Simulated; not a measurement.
Results of a calculation; reference values are marked as such.
Correlation energies from several functionals, in hartree. Species: N [He] 2s2 2p3; N3+ [He] 2s2; Cn [Rn] 5f14 6d10 7s2; Tc+ [Kr] 4d5 5s1. Code: a radial shooting solver on a logarithmic mesh with Libxc functionals. Model: non-relativistic Kohn-Sham, r2SCAN, spin-polarised, spherical densities, point nucleus; meta-GGA in the generalised Kohn-Sham scheme. Every spin shell is full or empty, so the densities are truly spherical. Functionals are evaluated on that one density, not self-consistently.

functional         N        N3+       Cn      Tc+
PW92        -0.42656   -0.29211  -12.205  -3.8814
VWN5        -0.42898   -0.29340  -12.251  -3.8995
PZ          -0.42092   -0.29170  -12.223  -3.8731
Wigner      -0.26713   -0.20356  -6.0871  -2.0915
PBEsol      -0.21512   -0.12221  -8.2435  -2.4095
LYP         -0.19215   -0.11966  -6.2575  -2.0315
PW91        -0.19738   -0.11359  -7.9270  -2.2970
TPSS        -0.18410   -0.10089  -7.4180  -2.1172
r2SCAN      -0.18127  -0.099950  -7.4711  -2.1337
B95         -0.19093   -0.12512  -9.2850  -2.5577
Tao-Mo      -0.15283  -0.077406  -7.2939  -2.0368

Time and hardware: 4 timed runs behind this took 0.07 to 0.33 s of wall time each, on one thread (processor not recorded).
